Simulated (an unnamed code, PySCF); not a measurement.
C2H2N2O2Sn, singlet, at a GFN2-xTB geometry (such geometries of metal compounds can be far from the true shape) (all electrons, no relativity). Base run: CASSCF(4,4)/STO-3G (PySCF).

The PySCF input:
```python
from pyscf import gto, scf, mcscf
import numpy

mol = gto.M(
    atom='''
Sn   -0.066072   -0.833625   -0.415497
N    -1.496274    0.495639   -0.211225
C    -2.149099    1.447200    0.080099
O    -2.825558    2.346236    0.331749
N     1.530609   -0.062443    0.427139
C     2.315460    0.651756    0.966068
O     3.114575    1.300250    1.485743
H     0.243073   -0.961894   -2.031767
H    -0.490104   -2.154861    0.478306
''',
    basis='sto-3g',
    charge=0,
    spin=0,
    verbose=3,
)

mf = scf.RHF(mol)
mf.kernel()
mc = mcscf.CASSCF(mf, 4, 4)
mc.fix_spin_(ss=0.0)
mc.kernel()
occ = numpy.linalg.eigvalsh(mc.fcisolver.make_rdm1(mc.ci, mc.ncas, mc.nelecas))[::-1]
ss = mc.fcisolver.spin_square(mc.ci, mc.ncas, mc.nelecas)[0]
print('natural occupations', occ.round(4), ' <S^2>', round(ss, 4))
```

Programs used: unnamed code, PySCF; a row that names a program was run with it.

Each row names what was changed in the base input (with any setting that the change needs).

```tsv
change	ΔE vs base (kcal/mol)	natural occupations	<S^2> of the state
base	0.000	1.95 1.95 0.05 0.05	0.00
orbitals = fixed (CASCI); correction = SC-NEVPT2	___	___	0.00
start = MP2 natural orbitals	___	1.95 1.95 0.05 0.05	0.00
code = unnamed; correction = SC-NEVPT2, all electrons	-211.4	-	-
conv_tol = 1e-5	0.007	1.95 1.95 0.05 0.05	0.00
code = unnamed	0.010	-	-
active space = 6 electrons, 8 orbitals	___	___	0.00
active space = 2 electrons, 2 orbitals	39.74	1.99 0.01	0.00
solver = newton	0.000	1.95 1.95 0.05 0.05	0.00
state_average = 2 states	31.97	-	-
active space = 4 electrons, 5 orbitals	-0.310	1.95 1.95 0.05 0.05 0.00	0.00
```

Problem. Some entries are withheld; supply them.

Solution. 
- orbitals = fixed (CASCI); correction = SC-NEVPT2, ΔE vs base (kcal/mol): -220.9
- orbitals = fixed (CASCI); correction = SC-NEVPT2, natural occupations: 2.00 2.00 0.00 0.00
- start = MP2 natural orbitals, ΔE vs base (kcal/mol): 14.35
- active space = 6 electrons, 8 orbitals, ΔE vs base (kcal/mol): -14.63
- active space = 6 electrons, 8 orbitals, natural occupations: 1.95 1.95 1.95 0.05 0.05 0.05 0.00 0.00

Active orbitals are taken around the Fermi level unless the row says otherwise; CASSCF can end in different local minima, and two programs can end on different orbitals. State-averaged rows give the lowest state.

The unnamed code warned in this series: other orbitals give a lower active-space energy.
